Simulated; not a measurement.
Input (RPA@PBE/def2-QZVPP):
A basis named .json is the Basis Set Exchange file of that set.

Input:
```yaml
crystal:
  periodic: [false, false, false]
  atoms:
    - {symbol: Zr, position_ang: [0.45549064, 0.30104354, -0.20346954]}
    - {symbol: O, position_ang: [-0.63069260, 1.35966071, -1.04649118]}
    - {symbol: Cl, position_ang: [-0.77494616, -1.34817808, 0.97121829]}
basis:
  gaussian:
    orbitals: def2-QZVPP.json
hamiltonian:
  xc: pbe
magnetization: {spin_polarized: true, initial_magnetization: 1}
correlation: {method: rpa, electrons: outside_noble_gas}
```

End of the output:

```
integrals: 0.42 GiB planned
1281 factors; integrals over basis functions are off by at most 1.1e-3 eV
mean field: 0.98 GiB planned
mean field evaluation 1: about -15834.6164 eV, gradient 6.0e1 eV
mean field evaluation 2: about -15834.6122 eV, gradient 6.0e1 eV
mean field evaluation 4: about -15843.8401 eV, gradient 2.5e1 eV
mean field evaluation 8: about -15847.6711 eV, gradient 1.7e0 eV
mean field evaluation 16: about -15847.6812 eV, gradient 5.9e-3 eV
mean field evaluation 32: about -15847.0425 eV, gradient 2.1e-6 eV
mean field evaluation 64: about -15847.5140 eV, gradient 5.3e0 eV
mean field -15847.68116186 eV, -582.3915407544 hartree, gradient 8.5e-6 eV, S^2 0.753205; 6 other end points of the search recorded, 0 dependent functions left out
10 core orbitals not correlated
reference -15809.57975610 eV, -580.9913399186 hartree; 9, 8 occupied and 189, 190 virtual orbitals, 1281 factors
Total energy: -15834.69612254 eV, -581.9143493609 hartree
```
